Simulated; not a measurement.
Reactions of CH6BFSi, SMILES `FBC[SiH3]`.

Computed with an electronic-structure code on PBE0-D4/def2-TZVP structures; ΔE is electronic, products minus reactants. CCSD(T)/CBS adds triple-zeta CCSD(T) − MP2 to the extrapolated MP2 energy (def2 sets, frozen cores). This one scheme is used for every species. Functionals use def2-TZVPP. def2 core potentials past Kr. For Se, Sn outer-core shells are correlated without core-valence functions, which leaves a few kJ/mol of doubt a bond. Scalar relativity is left out up to krypton. One conformer a species, not always the lowest.

```csv
reaction,CCSD(T)/CBS(def2) (eV)
`FBC[SiH3]` + `C=N` → `C=NBC[SiH3]` + H–F,?
`FBC[SiH3]` + `FC(F)(F)Cl` → `FBF` + `FC(F)(Cl)C[SiH3]`,-1.69
`FBC[SiH3]` + `[AlH2][SiH3]` → `[AlH2][SiH2]BC[SiH3]` + H–F,1.51
`FBC[SiH3]` + `OC(O)[SiH3]` → `OC([SiH3])O[SiH3]` + `CBF`,-0.79
`FBC[SiH3]` + `N[Si]Cl` → `FB(Cl)C[SiH3]` + `N[SiH]`,0.49
`FBC[SiH3]` + `N=C=O` → `O=C=NBF` + `C[SiH3]`,?
`FBC[SiH3]` + `FCC=[Se]` → `[SiH3]CC=[Se]` + `FBCF`,0.20
`FBC[SiH3]` + `O=CS[SiH2]O` → `O[SiH2]SBF` + `O=CC[SiH3]`,?
`FBC[SiH3]` + H₂O → `OBC[SiH3]` + H–F,0.06
`FBC[SiH3]` + `[Cl][SnH3]` → `[SiH3][CH2][SnH2][Cl]` + `BF`,0.22
```

Fill in the missing values. (An estimate is asked.)

Computed: `FBC[SiH3]` + `C=N` → `C=NBC[SiH3]` + H–F: +0.41 eV; `FBC[SiH3]` + `N=C=O` → `O=C=NBF` + `C[SiH3]`: -0.96 eV; `FBC[SiH3]` + `O=CS[SiH2]O` → `O[SiH2]SBF` + `O=CC[SiH3]`: -0.30 eV.

Largest T1 diagnostic: 0.018, for `N=C=O`.

Wall-clock times of runs on species here (2 to 15 atoms): PBE0-D4/def2-TZVPP single point (29 runs), 0.15 to 5 s each on 2 to 4 threads; CCSD(T)/def2-TZVPP single point (29 runs), 0.25 s to 17 min each on 2 to 4 threads, plus one NVIDIA H100 GPU for one of the runs. They ran on various AMD EPYC, Arm Neoverse and Intel Xeon processors (where recorded). Some hosts and some GPUs were shared with other jobs. The program was a development build.
